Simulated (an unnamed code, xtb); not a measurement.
One start, two levels: Al2H4O5 (intended: SMILES [OH][Al]([OH])[O][Al]([OH])[OH]), H8 moved onto Al5.

```xyz
11

O     -0.2818    -2.6658     2.3387
Al     0.3869    -1.6266     0.9684
O      2.0062    -2.1725     0.2659
O      0.1502     0.1951     1.1465
Al    -0.5783     0.8993    -0.3975
O      0.3605     2.2232    -1.2329
O     -2.4180     1.0776    -0.3744
H     -0.3433     0.0178    -1.6753
H      2.7035    -1.6140     0.7051
H      0.6245     2.0030    -2.1572
H     -2.6101     1.6630     0.4127
```
Charge 0, spin multiplicity 1.

With GFN2-xTB in xtb the first stationary point (minimum) lies 142.4 kcal/mol below the start; it is an isomer of the intended structure (compared with that structure: lost O1–H8; formed O4–H8); point group Cs.

Question: What does PBE0/def2-TZVP, restricted as run in the unnamed code give from the same start?

Answer: A different structure: the first stationary point (very flat minimum (lowest mode 11 cm⁻¹; its symmetry is not resolved)) lies 228.7 kcal/mol below the start; it is another isomer of the intended structure (compared with that structure: lost O1–H8; formed O1–Al5, O4–H8); point group C1, close to Cs.
Bond lengths (Å): O1–Al2 1.669, O1–Al5 1.772, Al2–O3 1.673, Al2–O4 1.743, O3–H9 0.955, O4–Al5 2.024, O4–H8 0.955, Al5–O6 1.704, Al5–O7 1.704, O6–H10 0.954, O7–H11 0.954; angles (°): Al2–O1–Al5 98.0, O1–Al2–O3 143.1, O1–Al2–O4 93.5, O3–Al2–O4 123.4, Al2–O3–H9 126.7, Al2–O4–Al5 86.9, Al2–O4–H8 139.5, Al5–O4–H8 133.5, O1–Al5–O4 81.5, O1–Al5–O6 119.8, O1–Al5–O7 119.5, O4–Al5–O6 107.2, O4–Al5–O7 106.7, O6–Al5–O7 114.4 (the first ones only). PBE0: Another start of this set ends 1.23 kcal/mol lower at this level (the intended structure, SMILES [OH][Al]([OH])[O][Al]([OH])[OH]; Cs). Bonds are judged by distance (1.2 times the sum of covalent radii, 1.32 for bridging hydrogen, 1.5 where pieces are held stiffly; atoms across a flat four-ring of two O, N, S or halogen bridges, and doubly bridged s-block atoms, are not joined).
